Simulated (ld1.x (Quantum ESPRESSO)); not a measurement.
## Building the PAW potential for Gd (PBE, scalar-relativistic).

The input file (ld1.x (Quantum ESPRESSO) 7.5):

```
&input
   title='Gd', zed=64., rel=1, dft='PBE', iswitch=3,
   config='[Xe] 4f7 5d0 6s0 6p0',
   nld=3, rlderiv=3.05, eminld=-7.0, emaxld=5.0, deld=0.02
 /
 &inputp
   pseudotype=3, lpaw=.true., tm=.true., lloc=-1, rcloc=1.75,
   nlcc=.true.,
   which_augfun='PSQ', rmatch_augfun_nc=.true.,
   file_pseudopw='Gd.UPF', file_wfcaegen='ae.wfc', file_wfcncgen='nc.wfc', file_beta='beta', file_chi='chi', file_wfcusgen='us.wfc'
 /
6
5S  1  0   2.00   0.00  1.95  2.25  0.0
6S  2  0   0.00   0.00  1.95  2.25  0.0
5P  2  1   6.00   0.00  2.05  2.80  0.0
6P  3  1   0.00   0.00  2.05  2.80  0.0
5D  3  2   0.00   0.00  2.10  2.75  0.0
5D  3  2   0.00   3.45  2.10  2.75  0.0
 &test
   configts(1)='5s2 5p6 5d0 6s0 6p0'
 /
```

Command:

```bash
ld1.x < Gd.in > Gd.out
```

Output (shortened: banner, matrices, multipoles, cross overlaps and the repeated all-electron block are left out):

```
Program LD1 v.7.5
     --------------------------- All-electron run ----------------------------

     Gd
     scalar relativistic calculation

     atomic number is 64.00
     dft =PBE   lsd =0 sic =0 latt =0  beta=0.20 tr2=1.0E-14
     Exchange-correlation= PBE
                           (   1   4   3   4   0   0   0)
     mesh =1263 r(mesh) = 101.10069 a.u. xmin = -7.00 dx = 0.01250
     1 Ry =  13.60569312 eV, c = 137.03599908

     n l     nl                  e(Ry)          e(Ha)          e(eV)
     1 0     1S 1( 2.00)     -3684.4999     -1842.2499    -50130.1747
     2 0     2S 1( 2.00)      -609.9039      -304.9519     -8298.1653
     2 1     2P 1( 6.00)      -542.9153      -271.4576     -7386.7389
     3 0     3S 1( 2.00)      -136.6410       -68.3205     -1859.0959
     3 1     3P 1( 6.00)      -115.8922       -57.9461     -1576.7935
     4 0     4S 1( 2.00)       -28.9935       -14.4967      -394.4765
     4 1     4P 1( 6.00)       -22.1557       -11.0779      -301.4438
     3 2     3D 1(10.00)       -88.5188       -44.2594     -1204.3593
     5 0     5S 1( 2.00)        -5.4889        -2.7445       -74.6804
     5 1     5P 1( 6.00)        -3.8104        -1.9052       -51.8434
     4 2     4D 1(10.00)       -12.6997        -6.3498      -172.7877
     4 3     4F 1( 7.00)        -2.4766        -1.2383       -33.6957
     5 2     5D 1( 0.00)        -1.8145        -0.9072       -24.6869
     6 0     6S 1( 0.00)        -1.6559        -0.8280       -22.5303
     6 1     6P 1( 0.00)        -1.2601        -0.6301       -17.1449

     final scf error:  2.1E-15 reached in  22 iterations

     Etot =  -22539.411998 Ry,  -11269.705999 Ha, -306664.322822 eV

     Ekin =   24205.183252 Ry,   12102.591626 Ha,  329328.295313 eV
     Encl =  -54871.248254 Ry,  -27435.624127 Ha, -746561.365021 eV
     Eh   =    8622.422962 Ry,    4311.211481 Ha,  117314.040794 eV
     Exc  =    -495.769958 Ry,    -247.884979 Ha,   -6745.293907 eV

     normalization and overlap integrals

     s(1S/1S) =  1.000000  <r> =   0.0219  <r2> =    0.0007  r(max) =   0.0140
     s(2S/2S) =  1.000000  <r> =   0.0933  <r2> =    0.0103  r(max) =   0.0794
     s(2P/2P) =  1.000000  <r> =   0.0824  <r2> =    0.0083  r(max) =   0.0642
     s(3S/3S) =  1.000000  <r> =   0.2444  <r2> =    0.0682  r(max) =   0.2239
     s(3P/3P) =  1.000000  <r> =   0.2430  <r2> =    0.0684  r(max) =   0.2212
     s(4S/4S) =  1.000000  <r> =   0.5528  <r2> =    0.3449  r(max) =   0.5174
     s(4P/4P) =  1.000000  <r> =   0.5852  <r2> =    0.3894  r(max) =   0.5372
     s(3D/3D) =  1.000000  <r> =   0.2211  <r2> =    0.0575  r(max) =   0.1811
     s(5S/5S) =  1.000000  <r> =   1.3232  <r2> =    1.9648  r(max) =   1.1956
     s(5P/5P) =  1.000000  <r> =   1.5282  <r2> =    2.6372  r(max) =   1.3547
     s(4D/4D) =  1.000000  <r> =   0.6360  <r2> =    0.4692  r(max) =   0.5577
     s(4F/4F) =  1.000000  <r> =   0.8513  <r2> =    0.9365  r(max) =   0.5647
     s(5D/5D) =  1.000000  <r> =   2.1602  <r2> =    5.3557  r(max) =   1.8060
     s(6S/6S) =  1.000000  <r> =   3.1019  <r2> =   10.6957  r(max) =   2.8680
     s(6P/6P) =  1.000000  <r> =   3.6489  <r2> =   14.8402  r(max) =   3.3741

     ------------------------ End of All-electron run ------------------------

     --------------------- Generating PAW atomic setup --------------------

      Generating local potential from pseudized AE potential:
      Matching radius rcloc =   1.7500

      Local pseudo, rcloc= 1.761 Estimated cut-off energy=     7.57 Ry

      Computing core charge for nlcc:

       r > 1.03 : true rho core
       r < 1.03 : rho core = a sin(br)/r    a=  19.84  b=   2.58

      Integrated core pseudo-charge :  11.13
      Wfc-us  5S rcutus= 2.262  Estimated cut-off energy=    11.03 Ry
      Wfc-us  6S rcutus= 2.262  Estimated cut-off energy=    22.60 Ry
      Wfc-us  5P rcutus= 2.832  Estimated cut-off energy=    11.05 Ry
      Wfc-us  6P rcutus= 2.832  Estimated cut-off energy=     8.61 Ry
      Wfc-us  5D rcutus= 2.762  Estimated cut-off energy=    15.40 Ry
      Wfc-us  5D rcutus= 2.762  Estimated cut-off energy=    17.64 Ry

     Required augmentation: PSQ   radius:    2.800000

     Q pseudized with Bessel functions
     Expected ecutrho=      93.3142 due to l1=  2   l2=  2

     Estimated PAW energy = -553.734292 Ryd

     ------------------- End of pseudopotential generation -------------------

     Computing logarithmic derivative in   3.03401
     Computing logarithmic derivative in   3.03401
     Computing the partial wave expansion
     R is outside the sphere for l=    0 j= 0.00
     R is outside the sphere for l=    0 j= 0.00
     R is outside the sphere for l=    1 j= 0.00
     R is outside the sphere for l=    1 j= 0.00
     R is outside the sphere for l=    2 j= 0.00
     R is outside the sphere for l=    2 j= 0.00

     ---------------------- Testing the pseudopotential ----------------------

     Gd
     scalar relativistic calculation

     atomic number is 64.00   valence charge is 11.00
     dft = SLA  PW   PBX  PBC   lsd =0 sic =0 latt =0  beta=0.20 tr2=1.0E-14
     mesh =1263 r(mesh) = 101.10069 xmin = -7.00 dx = 0.01250

     n l     nl             e AE (Ry)        e PS (Ry)    De AE-PS (Ry)
     1 0     5S   1( 2.00)       -5.48891       -5.48891       -0.00000
     2 1     5P   1( 6.00)       -3.81042       -3.81042       -0.00000
     3 2     5D   1( 0.00)       -1.81445       -1.81445        0.00000
     2 0     6S   1( 0.00)       -1.65594       -1.65594       -0.00000
     3 1     6P   1( 0.00)       -1.26012       -1.26012       -0.00000

     eps = 2.2E-15  iter =  3

     Etot =  -22539.411998 Ry,  -11269.705999 Ha, -306664.322822 eV
     Etotps =  -553.734290 Ry,    -276.867145 Ha,   -7533.938815 eV

     Ekin =     137.211159 Ry,      68.605580 Ha,    1866.852925 eV
     Encl =    -234.179668 Ry,    -117.089834 Ha,   -3186.176693 eV
     Ehrt =      39.004180 Ry,      19.502090 Ha,     530.678908 eV
     Ecxc =    -495.769962 Ry,    -247.884981 Ha,   -6745.293956 eV
     (Ecc =     -20.290348 Ry,     -10.145174 Ha,    -276.064242 eV)

     ---------------------- End of pseudopotential test ----------------------
```

Generation and configuration tests took about 4.6 s on one core of a shared server CPU.

Transferability test of the new file with ld1.x, input:

```
&input
   title='Gd', zed=64., rel=1, dft='PBE', iswitch=2,
   config='[Xe] 4f7 5d0 6s0 6p0'
 /
 &test
   file_pseudo='Gd.UPF', nconf=8,
   configts(1)='5s2 5p6 5d0 6s0 6p0',
   configts(2)='5s2 5p6 5d1 6s2 6p0',
   configts(3)='5s2 5p6 5d1 6s1 6p0',
   configts(4)='5s2 5p6 5d1 6s0 6p0',
   configts(5)='5s2 5p5 5d1 6s2 6p0',
   configts(6)='5s2 5p6 5d1 6s0 6p1',
   configts(7)='5s2 5p6 5d1 6s1.5 6p0',
   configts(8)='5s1 5p6 5d1 6s2 6p0'
 /
```

```bash
ld1.x < Gd.test.in > Gd.test.out
```

Pseudopotential blocks of its output, shortened (energy terms left out):

```
     ---------------------- Testing the pseudopotential ----------------------

     n l     nl             e AE (Ry)        e PS (Ry)    De AE-PS (Ry)
     1 0     5S   1( 2.00)       -5.48891       -5.48891       -0.00000
     2 1     5P   1( 6.00)       -3.81042       -3.81042       -0.00000
     3 2     5D   1( 0.00)       -1.81445       -1.81445        0.00000
     2 0     6S   1( 0.00)       -1.65594       -1.65594       -0.00000
     3 1     6P   1( 0.00)       -1.26012       -1.26012       -0.00000

     eps = 2.2E-15  iter =  3

     Etot =  -22539.411998 Ry,  -11269.705999 Ha, -306664.322821 eV
     Etotps =  -553.734290 Ry,    -276.867145 Ha,   -7533.938815 eV

     ---------------------- End of pseudopotential test ----------------------

          ---------------------- Testing the pseudopotential ----------------------

     n l     nl             e AE (Ry)        e PS (Ry)    De AE-PS (Ry)
     1 0     5S   1( 2.00)       -3.65584       -3.63487       -0.02097  !
     2 1     5P   1( 6.00)       -2.00387       -1.98847       -0.01541  !
     3 2     5D   1( 1.00)       -0.18615       -0.18257       -0.00358
     2 0     6S   1( 2.00)       -0.30324       -0.30272       -0.00052
     3 1     6P   1( 0.00)       -0.09796       -0.09868        0.00072

     eps = 4.1E-15  iter = 15

     Etot =  -22542.247590 Ry,  -11271.123795 Ha, -306702.903009 eV
     Etotps =  -556.563642 Ry,    -278.281821 Ha,   -7572.434114 eV
     dEtot_ae =      -2.835591 Ry
     dEtot_ps =      -2.829352 Ry,   Delta E=      -0.006239 Ry

     ---------------------- End of pseudopotential test ----------------------

          ---------------------- Testing the pseudopotential ----------------------

     n l     nl             e AE (Ry)        e PS (Ry)    De AE-PS (Ry)
     1 0     5S   1( 2.00)       -4.12176       -4.10076       -0.02100  !
     2 1     5P   1( 6.00)       -2.46922       -2.45353       -0.01569  !
     3 2     5D   1( 1.00)       -0.61762       -0.61239       -0.00523  !
     2 0     6S   1( 1.00)       -0.68174       -0.67993       -0.00180
     3 1     6P   1( 0.00)       -0.42135       -0.42109       -0.00026

     eps = 5.0E-15  iter = 20

     Etot =  -22541.759205 Ry,  -11270.879602 Ha, -306696.258189 eV
     Etotps =  -556.076290 Ry,    -278.038145 Ha,   -7565.803354 eV
     dEtot_ae =      -2.347206 Ry
     dEtot_ps =      -2.342000 Ry,   Delta E=      -0.005206 Ry

     ---------------------- End of pseudopotential test ----------------------
```

The test run then stopped with an error in new_paw_hamiltonian: “negative rho”.
